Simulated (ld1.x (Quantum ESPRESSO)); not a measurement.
**Plane-wave convergence, TM semilocal potential for Fr (Z = 87)**

- Element: francium
- Generator: ld1.x (Quantum ESPRESSO) 7.5
- Type: norm-conserving Troullier–Martins (semilocal form)
- Functional: PBE
- Relativity: scalar-relativistic
- Frozen core: [Rn]
- Valence charge: 1
- Reference configuration: 6d1 7s0 7p0
- Partial waves: 7s (bound, empty): rc 4.20 bohr; 7p (bound, empty): rc 4.15 bohr; 6d (bound): rc 4.20 bohr; 5f channel at 0.2 Ry: rc 3.65 bohr
- Local potential: the f channel
- Core correction: a·sin(br)/r model core inside 2.15 bohr

The pseudo-atom Hamiltonian at the reference potential is diagonalised in spherical Bessel functions j_l(qr) that vanish at 20 bohr, with q² up to the cutoff. All-electron valence levels (Ry): 7s -0.1851, 7p -0.0711, 6d -0.0448.

How do the lowest levels (Ry) of each channel move with the cutoff, and are there ghosts?

```tsv
cutoff (Ry)	s #1	p #1	p #2	d #1	d #2	f #1	f #2	Σ f·Δε (mRy)
8	-0.1850	-0.0697	0.0385	-0.0440	0.0342	0.0487	0.1631	0.0
10	-0.1851	-0.0698	0.0379	-0.0440	0.0342	0.0487	0.1626	0.0
400	-0.1851	-0.0702	0.0367	-0.0440	0.0342	0.0486	0.1618	0.0
```

Result: no extra level below or beside the all-electron valence levels (s, p, d, f tested); the semilocal form is local in each channel, so this says nothing of the separable form that plane-wave codes build from it; 10 mRy is reached at 6 Ry and 1 mRy at 6 Ry.

Cost: the run behind this needed 1.5 s (wall time) on one thread (processor not recorded).
